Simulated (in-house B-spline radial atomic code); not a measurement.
LDA VWN5 excitations of Fl III (Fl2+)

Method: LDA VWN5. Computed with an all-electron radial atomic-structure program (B-spline basis): linear response of the closed shell [Rn] 5f14 6d10 7s2 with the functional's adiabatic kernel; scalar-relativistic (spin-free one-electron X2C), finite nucleus, no spin-orbit coupling, no double excitations, S, P, D and F terms only; shells from n = 5 respond. Only terms of natural parity with L up to 3 were computed.

The configuration is carried over from the isoelectronic series.

Spin-orbit coupling is strong here, so these LS terms don't match observed levels.

Command:
```bash
python run_td.py task.json out
```
Settings (radii: box in bohr, nucleus in fm):
```
Z                        114
electrons                112
configuration            [Rn] 5f14 6d10 7s2
hamiltonian              x2c
method                   lda,vwn
box_radius               5.5
wall_radius              5.5
rms_radius               6.10357
intervals                65
```

Time taken, with all properties: 1.3 s on 1 thread of AMD EPYC 9R45 96-Core Processor (Zen 5), with other jobs on the host.

Confined states, up to the first strongly mixed one, which can leave gaps near the end. Labels give the largest channel, * marks a mixed state, and oscillator strengths are full-response dipole values. Semilocal kernels can invert the small singlet-triplet splittings of Rydberg terms. Energies in eV:

```csv
state,full response,Tamm-Dancoff,oscillator strength
7s → 7p 3P,13.801,13.840,-
7s → 7p 1P,15.310,15.424,0.549
6d → 7p 3P,16.357,16.373,-
6d → 7p 3F,16.431,16.443,-
6d → 7p 1F,16.884,16.892,-
6d → 7p 1P,18.361,18.738,2.09
7s → 8s 3S,26.160,26.166,-
7s → 8s 1S,26.738,26.754,-
7s → 7d 3D,?,?,-
7s → 7d 1D,27.109,27.114,-
6d → 8s 3D,28.602,28.605,-
6d → 8s 1D,28.893,28.908,-
6d → 7d 3S,28.898,28.913,-
7s → 6f 3F,29.036,29.051,-
6d → 7d 3D,29.354,29.357,-
7s → 6f 1F,29.595,29.608,-
6d → 7d 1D,?,?,-
6d → 6f 3P,31.22,31.24,-
6d → 6f 3F,31.59,31.60,-
6d → 6f 1F,32.07,32.09,-
6d → 7d 1S,33.05,33.62,-
6d → 6f 1P*,33.84,34.10,4
```

Task: Where does 6d → 7d 1D lie?

Result: At 29.683 eV in full response, 29.705 eV in Tamm-Dancoff.

Task: Where does 7s → 7d 3D lie?

Result: At 26.884 eV in full response, 26.890 eV in Tamm-Dancoff.

Task: How large is the singlet-triplet splitting of 7s → 7p (P terms) in Tamm-Dancoff?

Result: 1.58 eV, from the unrounded values.

Task: What polarisabilities and dispersion coefficient does the method give?

Result: Dipole 12 bohr³, quadrupole 34.77 bohr⁵, C6 110.8 hartree·bohr⁶ for two such species.
